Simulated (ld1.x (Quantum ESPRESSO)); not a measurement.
## What the settings do to the TM potential of Np (Z = 93)

Base potential:

| Item | Value |
| --- | --- |
| Element | neptunium (Np) |
| Generator | ld1.x (Quantum ESPRESSO) 7.5 |
| Type | norm-conserving Troullier–Martins (Kleinman–Bylander form) |
| Functional | PBEsol |
| Relativity | scalar-relativistic |
| Frozen core | [Xe] 4f14 5d10 |
| Valence charge | 15 |
| Reference configuration | 5f4 6s2 6p6 6d1 7s2 7p0 |
| Partial waves | 6p (bound): rc 2.55 bohr; 6d (bound): rc 2.65 bohr; 5f (bound): rc 0.95 bohr; 6s (bound): rc 2.00 bohr |
| Local potential | the s channel |
| Core correction | Bessel-smoothed model core inside 0.85 bohr |

Occupied shells without a wave of their own: 7s. They enter only through the test configuration that unscreens the potential, and ld1.x also counts them in the model core charge.

Cutoffs, loose and tight: the cutoffs (Ry, on a coarse ladder) from which the occupation-weighted sum of valence levels, in a spherical-Bessel basis at the reference potential, stays within 10 and 1 mRy of its value at 400 Ry. They do not see the model core or the augmentation charge, which bear on the density cutoff. Test errors are all-electron minus pseudo excitation energies from the reference, over the configurations 5f4 6s2 6p6 6d1 7s1 7p0; 5f4 6s2 6p6 6d1 7s0 7p0; 5f4 6s2 6p6 6d0 7s0 7p0; 5f4 6s2 6p6 6d2 7s1 7p0; 5f3 6s2 6p6 6d2 7s1 7p0; 5f4 6s2 6p6 6d1 7s0 7p2; 5f4 6s2 6p6 6d0 7s2 7p0. A dash means not determined; rows that change the core or the reference have their own tests. The largest error is taken over the tests solved by every variant that gives reliable tests at all: 5f3 6s2 6p6 6d2 7s1 7p0; 5f4 6s2 6p6 6d0 7s0 7p0; 5f4 6s2 6p6 6d0 7s2 7p0; 5f4 6s2 6p6 6d1 7s0 7p0; 5f4 6s2 6p6 6d1 7s0 7p2; 5f4 6s2 6p6 6d1 7s1 7p0.

With those shells counted twice in exchange and correlation these files are broken, and their errors move erratically; no question is asked of them.

A true bound ghost makes a file unfit for plane-wave use even where its test errors are small: the radial tests pick states by their node count and pass the ghost by. Where a test does run into it, the solver fails or the error is huge.

```tsv
change	outcome	cutoff, loose	cutoff, tight	bound ghosts	largest test error (meV)
base	generated, misses its reference levels by 0.55 eV	200 Ry	260 Ry	none	-8606
wave 6s (bound): rc 2.00 bohr becomes 6s (bound): rc 2.96 bohr	failed: the pseudo-atom did not reach self-consistency	–	–	–	–
fully relativistic	failed: the pseudo-atom did not reach self-consistency	–	–	–	–
wave 5f (bound): rc 0.95 bohr becomes 5f (bound): rc 1.18 bohr	generated, misses its reference levels by 0.55 eV	140 Ry	160 Ry	none	-8606
core [Rn], valence charge 7; reference 5f4 6d1 7s1.5 7p0; waves now 7s (bound): rc 2.80 bohr; 7p (bound): rc 3.40 bohr; 6d (bound): rc 3.30 bohr; 5f (bound): rc 1.40 bohr; local potential the f channel; core correction Bessel-smoothed model core inside 1.35 bohr	generated	110 Ry	140 Ry	s, p, d	-462 over the solved tests; 1 of 7 tests not solved or not reliable
wave 6d (bound): rc 2.65 bohr becomes 6d (bound): rc 4.00 bohr	generated, misses its reference levels by 0.55 eV	200 Ry	260 Ry	none	-8608
core correction Bessel-smoothed model core inside 0.78 bohr	generated, misses its reference levels by 0.55 eV	200 Ry	260 Ry	none	-8606
```

Time and hardware: 7 timed runs behind this (2 unconverged or failed) lasted 2.3 to 8.2 s of wall time each (median 3.8 s), on one thread (processor not recorded).
